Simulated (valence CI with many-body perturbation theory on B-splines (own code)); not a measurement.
Cf⁹³⁺: electric-dipole lines

Method: configuration interaction combined with many-body perturbation theory (CI+MBPT): three valence electrons over a frozen Dirac-Fock core [He], radial functions for each j: 11 s, 11 p, 10 d, 8 f, 5 g, 2 h, with the one-electron correlation potential Σ1, the two-electron term Σ2, the three-electron term Σ3, Breit, model QED; selected CI, second order for the rest, scaled by the run's own slope (own B-spline code, finite nucleus).

No measured spectrum was set against this ion. As an estimate, large intervals hold to a few tenths of a per cent, small ones and those within an open d or f shell to about a per cent.

Lines 201 to 250 of 550 in falling wavelength, among levels below 2453.3 Ry, chosen from the strongest by gf and those to the six lowest levels. Wavelengths and rates use the calculated energies. Electric multipoles are in the length gauge with retardation, E1 and E2 with the static RPA response of the core. Weak lines are less certain than strong ones. Lines between different terms over intervals too small for the method are left out, as are lines whose strength nearly cancels. The highest levels of a list are the least certain.

Levels are named by their leading jj configuration (3d3/2^4 stands for four electrons in 3d with j = 3/2), which in mixed levels can hold well under half, so a name can repeat and another be missing. Letters in brackets count levels of one name in rising energy.

```tsv
λ vac (Å)	Upper	Lower	A (s⁻¹)	log gf	Branch %
4.227	(2s^2 5f5/2) J=5/2	(2s^2 4d3/2) J=3/2	1.90e+14	0.49	30.1
4.226	(2s 2p1/2 5f7/2) J=7/2 [a]	(2s 2p1/2 4d3/2) J=5/2	1.99e+13	-0.37	3.4
4.224	(2s 2p1/2 5f5/2) J=7/2	(2s 2p1/2 4d3/2) J=5/2	1.69e+14	0.56	27.8
4.223	(2s 2p1/2 5f5/2) J=5/2 [b]	(2s 2p1/2 4d3/2) J=5/2	3.13e+13	-0.30	5.0
4.204	(2p1/2^2 5d5/2) J=5/2	(2p1/2^2 4p3/2) J=3/2	1.09e+14	0.24	9.3
4.200	(2s 2p1/2 5d5/2) J=3/2	(2s 2p1/2 4p3/2) J=1/2	8.07e+13	-0.07	6.9
4.199	(2s 2p1/2 5d5/2) J=7/2	(2s 2p1/2 4p3/2) J=5/2	1.09e+14	0.36	9.3
4.199	(2s 2p1/2 5d5/2) J=5/2 [b]	(2s 2p1/2 4p3/2) J=3/2 [b]	9.14e+13	0.16	7.8
4.198	(2s 2p1/2 5d5/2) J=5/2 [a]	(2s 2p1/2 4p3/2) J=3/2 [a]	1.07e+14	0.23	9.2
4.198	(2s 2p1/2 5d5/2) J=3/2	(2s 2p1/2 4p3/2) J=3/2 [b]	2.53e+13	-0.57	2.2
4.197	(2s 2p1/2 5d5/2) J=5/2 [b]	(2s 2p1/2 4p3/2) J=5/2	1.66e+13	-0.58	1.4
4.194	(2s^2 5d5/2) J=5/2	(2s^2 4p3/2) J=3/2	1.07e+14	0.23	9.2
3.834	(2s 2p1/2 5p1/2) J=3/2	(2s 2p1/2 4s) J=1/2 [b]	3.28e+13	-0.54	4.0
3.825	(2p1/2^2 5p1/2) J=1/2	(2p1/2^2 4s) J=1/2	7.48e+13	-0.48	9.8
3.819	(2s 2p1/2 5p1/2) J=1/2 [a]	(2s 2p1/2 4s) J=1/2 [a]	7.37e+13	-0.49	12.9
3.818	(2s 2p1/2 5p1/2) J=3/2	(2s 2p1/2 4s) J=3/2	4.21e+13	-0.43	5.2
3.812	(2s^2 5p1/2) J=1/2	(2s^2 4s) J=1/2	7.59e+13	-0.48	21.8
3.808	(2s 2p1/2 5p1/2) J=1/2 [b]	(2s 2p1/2 4s) J=3/2	6.56e+13	-0.55	14.0
3.498	(2s 2p1/2 5d3/2) J=3/2 [b]	(2s 2p1/2 4p1/2) J=1/2 [b]	3.40e+13	-0.60	2.5
3.497	(2s 2p1/2 5d3/2) J=1/2	(2s 2p1/2 4p1/2) J=1/2 [b]	5.19e+13	-0.72	2.8
3.486	(2p1/2^2 5d3/2) J=3/2	(2p1/2^2 4p1/2) J=1/2	6.05e+13	-0.36	12.2
3.484	(2s^2 5d3/2) J=3/2	(2s^2 4p1/2) J=1/2	6.05e+13	-0.36	4.7
3.483	(2s 2p1/2 5d3/2) J=3/2 [a]	(2s 2p1/2 4p1/2) J=1/2 [a]	5.95e+13	-0.36	7.0
3.481	(2s 2p1/2 5d3/2) J=5/2	(2s 2p1/2 4p1/2) J=3/2	6.09e+13	-0.18	12.5
3.478	(2s 2p1/2 5d3/2) J=3/2 [b]	(2s 2p1/2 4p1/2) J=3/2	2.66e+13	-0.71	1.9
3.446	(2s 2p1/2 5p3/2) J=5/2	(2s 2p1/2 4s) J=3/2	2.22e+13	-0.62	14.8
2.293	(2p1/2^2 4s) J=1/2	(2s 2p1/2 3d5/2) J=3/2	1.21e+14	-0.72	15.2
2.289	(2s 2p1/2 4p1/2) J=3/2	(2s 2p1/2 3d3/2) J=5/2	7.59e+13	-0.62	6.3
2.285	(2s 2p1/2 4s) J=3/2	(2s 2p1/2 3p3/2) J=3/2 [b]	6.28e+13	-0.71	7.5
2.282	(2s 2p1/2 4s) J=1/2 [a]	(2s 2p1/2 3p3/2) J=3/2 [a]	2.80e+14	-0.36	34.6
2.281	(2s 2p1/2 4s) J=1/2 [b]	(2s 2p1/2 3p3/2) J=1/2	1.25e+14	-0.71	16.8
2.281	(2s 2p1/2 4s) J=3/2	(2s 2p1/2 3p3/2) J=5/2	2.10e+14	-0.18	25.1
2.279	(2s 2p1/2 4s) J=1/2 [b]	(2s 2p1/2 3p3/2) J=3/2 [b]	1.62e+14	-0.60	21.7
2.279	(2s^2 4s) J=1/2	(2s^2 3p3/2) J=3/2	2.91e+14	-0.34	35.5
2.277	(2p1/2^2 4s) J=1/2	(2p1/2^2 3p3/2) J=3/2	1.56e+14	-0.62	19.4
2.099	(2p1/2^2 4f5/2) J=5/2	(2p1/2^2 3d5/2) J=5/2	7.01e+13	-0.56	6.1
2.094	(2s 2p1/2 4f5/2) J=5/2 [a]	(2s 2p1/2 3d5/2) J=5/2 [a]	5.84e+13	-0.64	4.7
2.092	(2s 2p1/2 4f5/2) J=7/2	(2s 2p1/2 3d5/2) J=7/2	5.53e+13	-0.54	4.5
2.092	(2s^2 4f5/2) J=5/2	(2s^2 3d5/2) J=5/2	5.68e+13	-0.65	4.2
2.087	(2s 2p1/2 4f7/2) J=7/2 [a]	(2s 2p1/2 3d5/2) J=5/2 [b]	3.74e+13	-0.71	3.9
2.086	(2s 2p3/2^2) J=5/2	(2s^2 2p3/2) J=3/2	5.73e+13	-0.65	96.8
2.080	(2s 2p1/2 4f7/2) J=5/2	(2s 2p1/2 3d5/2) J=3/2	4.24e+14	0.22	31.0
2.077	(2p3/2^2 3s) J=5/2	(2s 2p3/2 3s) J=3/2 [b]	1.49e+14	-0.24	18.4
2.073	(2s 2p1/2 4f7/2) J=7/2 [b]	(2s 2p1/2 3d5/2) J=5/2 [b]	6.77e+14	0.54	72.4
2.072	(2p1/2 2p3/2^2) J=3/2	(2s 2p1/2 2p3/2) J=1/2	1.47e+14	-0.42	39.8
2.072	(2p1/2^2 4f7/2) J=7/2	(2p1/2^2 3d5/2) J=5/2	1.07e+15	0.74	96.0
2.072	(2s 2p1/2 4f7/2) J=5/2	(2s 2p1/2 3d5/2) J=5/2 [b]	1.09e+14	-0.37	8.0
2.071	(2p1/2 2p3/2^2) J=3/2	(2s 2p1/2 2p3/2) J=3/2 [b]	1.76e+13	-1.34	4.8
2.069	(2s 2p1/2 4f7/2) J=7/2 [a]	(2s 2p1/2 3d5/2) J=5/2 [a]	8.02e+14	0.61	83.8
2.069	(2s^2 4f7/2) J=7/2	(2s^2 3d5/2) J=5/2	6.30e+14	0.51	79.9
```

The run behind this needed 52 s on one thread of Intel Xeon 6975P-C (Granite Rapids). The host was shared with other jobs.
